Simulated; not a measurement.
Reactions of C2H9BOSi, SMILES `BC(O)[SiH2]C`.

Program: an electronic-structure code. Geometries: PBE0-D4/def2-TZVP. ΔE: electronic, gas phase. CBS: MP2 limit from def2 TZ/QZ plus the TZ coupled-cluster correction, frozen cores. This one scheme is used for every species. Functionals use def2-TZVPP. For Ge, Se, Ti outer-core shells are correlated without core-valence functions, which leaves a few kJ/mol of doubt a bond. Scalar relativity is left out up to krypton. Each species was taken in one conformer, which may not be the lowest. Close contacts that the SMILES don't draw, and that count in the energies: O···B 1.68 Å in `BCO`; B···O 1.72 Å in `BOC(B)O`.

```
                                                                                reaction  ωB97M-V (kcal/mol)  r2SCAN-D4 (kcal/mol)  ωB97X-V (kcal/mol)  CCSD/CBS(def2) (kcal/mol)  CCSD(T)/CBS(def2) (kcal/mol)
                               `BC(O)[SiH2]C` + `C=C(C)Cl` → `C=C(Cl)CC` + `BC(O)[SiH3]`                11.3                  11.7                10.8                       10.9                          10.8
                                             `BC(O)[SiH2]C` + `BO` → `BO[SiH2]C` + `BCO`               -20.4                 -19.9               -20.7                      -21.1                         -20.8
                            `BC(O)[SiH2]C` + `[NH2][GeH3]` → `C[SiH2][NH][GeH3]` + `BCO`               -13.5                 -12.6               -13.6                      -13.8                         -13.9
                                           `BC(O)[SiH2]C` + `BO` → `BOC(B)O` + `C[SiH3]`                18.4                  17.9                17.2                       19.4                          19.1
                                             `BC(O)[SiH2]C` + `BN` → `BN[SiH2]C` + `BCO`                -9.3                  -8.5                -9.5                       -9.8                          -9.9
`BC(O)[SiH2]C` + `[OH][Ti]([F])([Cl])[SeH]` → `C[O][Ti]([F])([Cl])[SeH]` + `BC(O)[SiH3]`                19.6                  18.7                18.2                       19.1                          18.6
                                              `BC(O)[SiH2]C` + HCl → `C[SiH2]Cl` + `BCO`               -23.9                 -23.7               -24.0                      -23.6                         -23.6
              `BC(O)[SiH2]C` + `[CH2]1[AlH][SiH2]1` → `C[SiH2][SiH]1[CH2][AlH]1` + `BCO`                -1.4                  -3.3                -2.5                       -1.9                          -2.9
                                               `BC(O)[SiH2]C` + H–F → `C[SiH2]F` + `BCO`               -32.6                 -32.5               -33.0                      -32.2                         -31.7
```

Largest T1 diagnostic: 0.023, for `[OH][Ti]([F])([Cl])[SeH]`.

Wall times of runs on species here (2 to 14 atoms): PBE0-D4/def2-TZVPP single point (21 runs), 0.15 to 7.5 s each on 2 to 4 threads, plus one NVIDIA H100 GPU for one of the runs; B97M-V/def2-TZVPP single point (17 runs), 0.45 to 14 s each on 2 to 4 threads; PBE0-D4/def2-TZVP relaxation (21 runs), 0.65 to 94 s each on 2 to 4 threads, plus one NVIDIA H100 GPU for 2 of the runs; PBE0-D4/def2-TZVP vibrational analysis (17 runs), 1.2 s to 3.8 min each on 2 to 4 threads. They ran on various AMD EPYC and Arm Neoverse processors (where recorded). Some hosts and some GPUs were shared with other jobs. The program was a development build.
